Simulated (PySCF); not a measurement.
C2H6GeN2, SMILES [Ge@H]1([NH2])[CH]=N[CH2]1. Heavy atoms are numbered as in [NH2:1][Ge@H:2]1[CH:3]=[N:4][CH2:5]1. Hydrogens are named by the atom that carries them.

Coordinates come from a PBE0-D3(BJ)/def2-SVP optimisation. The structure was generated by enumeration; whether it is a known compound was not checked. Other conformers were not sampled.

Method: PySCF with PBE0/def2-TZVP.

ESP charges are fitted to the potential on shells at 1.4 to 2.0 van der Waals radii. Atomic charges (e), one atom of each kind:

```
atom         IAO  meta-Löwdin  Löwdin  ESP fit
---------  -----  -----------  ------  -------
N1 (NH2)   -0.81        -0.70   -0.36    -0.98
Ge2 (GeH)   0.81         0.67    0.45     0.36
C3 (CH)    -0.23        -0.19   -0.35     0.25
N4         -0.25        -0.22    0.08    -0.45
C5 (CH2)   -0.42        -0.33   -0.43    -0.20
H on N1     0.27         0.24    0.15     0.39
H on Ge2   -0.10        -0.07   -0.05    -0.05
H on C3     0.15         0.12    0.11     0.02
H on C5     0.15         0.12    0.12     0.14
```
